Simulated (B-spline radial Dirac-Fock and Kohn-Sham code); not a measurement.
Model: Dirac-Fock energy differences between relaxed states, corrected for Breit and QED terms. Program: a radial atomic solver. The model has no electron correlation.

Question: Identify the element and charge state from the binding energies below (tabulated ground configuration; the least bound level is included).

```
level  binding energy (eV)
    K             105311.2
   L1              24585.6
   L2              23941.2
   L3              21143.8
   M1               9977.5
 M2,3               9277.0
```

Answer: Rn⁷³⁺: Z = 86 with 13 electrons, [Ne] 3s2 3p1. The hydrogen-like estimate √(E/Ry) = 88.0 for the K level lies 2.0 above Z (screening lowers it, relativity raises it); the outermost level, at 9277.0 eV, fixes the charge.

Question: Identify the element and charge state from the binding energies below (tabulated ground configuration; the least bound level is included).

| level | binding energy (eV) |
| --- | --- |
| K | 140561.3 |
| L1 | 31478.8 |
| L2 | 30608.3 |
| M1 | 11764.1 |
| M2 | 11391.1 |
| M3 | 10057.9 |
| M4,5 | 9395.0 |

Answer: Cf⁷³⁺: Z = 98 with 25 electrons, [Ar] 3d7. The hydrogen-like estimate √(E/Ry) = 101.6 for the K level lies 3.6 above Z (screening lowers it, relativity raises it); the outermost level, at 9395.0 eV, fixes the charge.

Question: Identify the element and charge state from the binding energies below (tabulated ground configuration; the least bound level is included).

```csv
level,binding energy (eV)
1s,132608.8
2s,28808.6
2p1/2,27948.9
3p1/2,9994.8
3p3/2,8836.3
3d5/2,8048.8
4s,5112.9
```

Answer: Cm⁶⁶⁺: Z = 96 with 30 electrons, [Ar] 3d10 4s2. The hydrogen-like estimate √(E/Ry) = 98.7 for the K level lies 2.7 above Z (screening lowers it, relativity raises it); the outermost level, at 5112.9 eV, fixes the charge.

Values without a named source are computed, but for edge energies of neutral atoms, which are taken from tables.
